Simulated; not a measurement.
Reactions of `NC(F)[SiH](O)F`.

Computed with an electronic-structure code on PBE0-D4/def2-TZVP structures; ΔE is electronic, products minus reactants. CCSD(T)/CBS is the MP2 limit (def2-TZVPP, def2-QZVPP) plus CCSD(T) − MP2 in def2-TZVPP, frozen cores. This one scheme is used for every species. Functionals use def2-TZVPP. def2 core potentials past Kr. For Ge, Se, Sn outer-core shells are correlated without core-valence functions, which leaves a few kJ/mol of doubt a bond. Scalar relativity is left out up to krypton. One conformer a species, not always the lowest.

```csv
reaction,CCSD(T)/CBS(def2) (kcal/mol)
`N[C@@H](F)[Si@@H](O)F` + silanol → `NC(F)O[SiH3]` + `O[SiH2]F`,4.8
`N[C@@H](F)[Si@@H](O)F` + `C[SiH](N)O` → `C[Si@H](O)N[Si@@H](O)F` + `NCF`,?
`N[C@@H](F)[Si@@H](O)F` + `OCF` → `NC(F)OCF` + `O[SiH2]F`,?
`N[C@@H](F)[Si@@H](O)F` + `C[N](C)[GeH3]` → `C[N]([GeH3])[SiH](O)F` + `CC(N)F`,-37.1
`N[C@@H](F)[Si@@H](O)F` + `O[SiH2]N[SiH](O)Cl` → `O[Si@H](F)N[Si@H](O)Cl` + `NC(F)[SiH2]O`,-2.6
`N[C@@H](F)[Si@@H](O)F` + `C[SeH]` → `C[Se][SiH](O)F` + `NCF`,-21.1
`N[C@@H](F)[Si@@H](O)F` + `C[CH2][SnH3]` → `CC[SiH](O)F` + `N[CH](F)[SnH3]`,-0.7
`N[C@@H](F)[Si@@H](O)F` + H–F → `O[SiH](F)F` + `NCF`,-43.2
`N[C@@H](F)[Si@@H](O)F` + `CO[SiH2]S[SiH2]F` → `NC(F)[SiH2]O` + `CO[SiH2]S[SiH](F)F`,?
```

Task: Fill in the missing values. (An estimate is asked.)

Result: Computed: `N[C@@H](F)[Si@@H](O)F` + `C[SiH](N)O` → `C[Si@H](O)N[Si@@H](O)F` + `NCF`: -26.9 kcal/mol; `N[C@@H](F)[Si@@H](O)F` + `OCF` → `NC(F)OCF` + `O[SiH2]F`: +3.6 kcal/mol; `N[C@@H](F)[Si@@H](O)F` + `CO[SiH2]S[SiH2]F` → `NC(F)[SiH2]O` + `CO[SiH2]S[SiH](F)F`: +1.9 kcal/mol.

Largest T1 diagnostic: 0.013, for `N[CH](F)[SnH3]`.

Wall-clock times of runs on species here (2 to 13 atoms): CCSD(T)/def2-QZVPP single point, 0.75 s on 2 threads; PBE0-D4/def2-TZVP vibrational analysis (14 runs), 1.2 s to 3.4 min each on 2 to 4 threads. They ran on various Arm Neoverse and Intel Xeon processors (where recorded). Some hosts were shared with other jobs. The program was a development build.
